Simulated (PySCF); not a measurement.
# Mayer bond orders and bond lengths

Species: C5H5FN2.
Atom-mapped SMILES: `[NH2:1][c:2]1[cH:3][n:4][cH:5][c:6]([F:7])[cH:8]1` (hydrogens: H9, H10 on N1; H11 on C3; H12 on C5; H13 on C8)

Structure used (GFN2-xTB), in Å, numbered top down from 1:
```xyz
13
C5H5FN2 angstrom
N      2.151    0.194   -0.241
C      0.810   -0.010   -0.065
C      0.287   -1.291    0.170
N     -0.997   -1.550    0.282
C     -1.869   -0.562    0.170
C     -1.449    0.739   -0.060
F     -2.357    1.731   -0.167
C     -0.107    1.038   -0.180
H      2.495    1.137   -0.176
H      2.777   -0.528    0.074
H      0.950   -2.140    0.269
H     -2.914   -0.812    0.266
H      0.218    2.052   -0.359
```

Bond orders from the PBE0/pcSseg-1 density (PySCF). Isolated species at its GFN2-xTB geometry, gas phase.

Where do the orders between heavy atoms depart from those drawn in the SMILES?

The largest departure is 0.229, at C2–C3 (drawn aromatic, 1.271), counting aromatic bonds as 1.5. Drawn single, order above 1.12: N1–C2 (1.169). The bonds drawn aromatic range from 1.27 to 1.53.

Set the Mayer orders of the bonds beside their lengths.

| bond | drawn as | length (Å) | Mayer order |
| --- | --- | --- | --- |
| N1–C2 | single | 1.368 | 1.169 |
| C2–C3 | aromatic | 1.403 | 1.271 |
| C3–N4 | aromatic | 1.315 | 1.530 |
| N4–C5 | aromatic | 1.322 | 1.451 |
| C5–C6 | aromatic | 1.386 | 1.360 |
| C6–F7 | single | 1.349 | 0.903 |
| C6–C8 | aromatic | 1.381 | 1.442 |
| C8–C2 | aromatic | 1.397 | 1.316 |
| N1–H9 | single | 1.006 | 0.937 |
| N1–H10 | single | 1.006 | 0.938 |
| C3–H11 | single | 1.082 | 0.970 |
| C5–H12 | single | 1.079 | 0.956 |
| C8–H13 | single | 1.080 | 0.949 |

By pair of heavy elements: C–N: lowest N1–C2 (1.169, 1.368 Å), highest C3–N4 (1.530, 1.315 Å). C–C: lowest C2–C3 (1.271, 1.403 Å), highest C6–C8 (1.442, 1.381 Å).

Sum the orders of all bonds at each heavy atom with more than one neighbour and set the sums beside the valence in the SMILES.

N1 3.044 (drawn 3), C2 3.756 (drawn 4), C3 3.771 (drawn 4), N4 2.981 (drawn 3), C5 3.767 (drawn 4), C6 3.705 (drawn 4), C8 3.707 (drawn 4). Orders between atoms that aren't bonded are not in these sums.

Mayer orders depend on the basis set.

These values come from a run that also computed NMR shieldings. The run took 39 s (grids of density and orbitals included) on one thread, Arm Neoverse N1 (aarch64), shared host, and the process peaked at 0.73 GiB of memory.
